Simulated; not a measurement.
The numbers below are computed, except where a source is named.
All-electron atom: Sg+ in [Rn] 5f14 6d4 7s1 (not the ground configuration).

Level of theory: Dirac Kohn-Sham, LDA (Slater exchange, Perdew-Wang correlation), spin-unpolarised, spherical densities, point nucleus; open shells fill j = l - 1/2 first (a radial shooting solver on a logarithmic mesh with Libxc functionals).

Energy parts (eV):
part                       energy
total                 -1110444.16
kinetic                1518285.95
electron-nucleus      -3014519.30
Hartree                 402391.11
exchange-correlation    -16601.93

Orbitals (lengths in bohr, moments of r in powers of bohr; r(90%) holds 90 % of the orbital's charge):
| orbital | occ. | eigenvalue (eV) | <1/r> | <r> | r(90%) | <r^4> | small-component weight |
|---|---|---|---|---|---|---|---|
| 1s1/2 | 2 | -165826.8 | 165.6 | 0.01082 | 0.0205 | 8.697e-08 | 1.81e-01 |
| 2s1/2 | 2 | -32820.01 | 43.40 | 0.04453 | 0.0715 | 0.00001087 | 4.39e-02 |
| 2p1/2 | 2 | -31755.83 | 43.12 | 0.03521 | 0.0610 | 5.915e-06 | 4.40e-02 |
| 2p3/2 | 4 | -23767.99 | 26.91 | 0.04758 | 0.0775 | 0.00001510 | 3.45e-02 |
| 3s1/2 | 2 | -8648.628 | 15.36 | 0.1173 | 0.174 | 0.0003893 | 1.53e-02 |
| 3p1/2 | 2 | -8172.018 | 15.20 | 0.1092 | 0.167 | 0.0003215 | 1.53e-02 |
| 3p3/2 | 4 | -6264.349 | 10.88 | 0.1313 | 0.197 | 0.0006328 | 1.24e-02 |
| 3d3/2 | 4 | -5567.017 | 10.78 | 0.1122 | 0.175 | 0.0003856 | 1.24e-02 |
| 3d5/2 | 6 | -5220.399 | 10.07 | 0.1184 | 0.183 | 0.0004609 | 1.17e-02 |
| 4s1/2 | 2 | -2388.982 | 6.551 | 0.2523 | 0.362 | 0.007438 | 5.86e-03 |
| 4p1/2 | 2 | -2167.341 | 6.417 | 0.2488 | 0.361 | 0.007323 | 5.75e-03 |
| 4p3/2 | 4 | -1635.860 | 4.939 | 0.2900 | 0.418 | 0.01322 | 4.65e-03 |
| 4d3/2 | 4 | -1302.901 | 4.772 | 0.2822 | 0.417 | 0.01282 | 4.43e-03 |
| 4d5/2 | 6 | -1212.682 | 4.519 | 0.2935 | 0.432 | 0.01487 | 4.20e-03 |
| 4f5/2 | 6 | -773.8978 | 4.297 | 0.2739 | 0.419 | 0.01287 | 3.85e-03 |
| 4f7/2 | 8 | -748.0020 | 4.202 | 0.2792 | 0.426 | 0.01379 | 3.75e-03 |
| 5s1/2 | 2 | -584.8176 | 3.004 | 0.5051 | 0.712 | 0.1137 | 2.14e-03 |
| 5p1/2 | 2 | -490.4747 | 2.882 | 0.5173 | 0.735 | 0.1283 | 2.02e-03 |
| 5p3/2 | 4 | -344.7054 | 2.306 | 0.6018 | 0.854 | 0.2347 | 1.59e-03 |
| 5d3/2 | 4 | -211.0134 | 2.093 | 0.6469 | 0.936 | 0.3354 | 1.35e-03 |
| 5d5/2 | 6 | -189.9393 | 1.988 | 0.6742 | 0.976 | 0.3966 | 1.26e-03 |
| 5f5/2 | 6 | -37.8983 | 1.540 | 0.8547 | 1.32 | 1.409 | 8.00e-04 |
| 5f7/2 | 8 | -34.1971 | 1.495 | 0.8794 | 1.36 | 1.611 | 7.63e-04 |
| 6s1/2 | 2 | -97.4028 | 1.273 | 1.082 | 1.53 | 2.438 | 5.58e-04 |
| 6p1/2 | 2 | -67.1426 | 1.147 | 1.183 | 1.70 | 3.648 | 4.64e-04 |
| 6p3/2 | 4 | -42.0040 | 0.8967 | 1.449 | 2.10 | 8.437 | 3.08e-04 |
| 6d3/2 | 4 | -11.5434 | 0.6001 | 2.147 | 3.32 | 52.66 | 1.35e-04 |
| 6d5/2 | 0 | -10.0732 | 0.5535 | 2.317 | 3.59 | 72.24 | 1.14e-04 |
| 7s1/2 | 1 | -13.5869 | 0.4451 | 2.842 | 4.11 | 123.2 | 7.60e-05 |

The highest occupied level is 6d3/2 at -11.543 eV. The density falls to 0.001 e/bohr^3 at r = 4.35 bohr.

Timing: the calculation behind this took 0.25 s on one thread (processor not recorded).
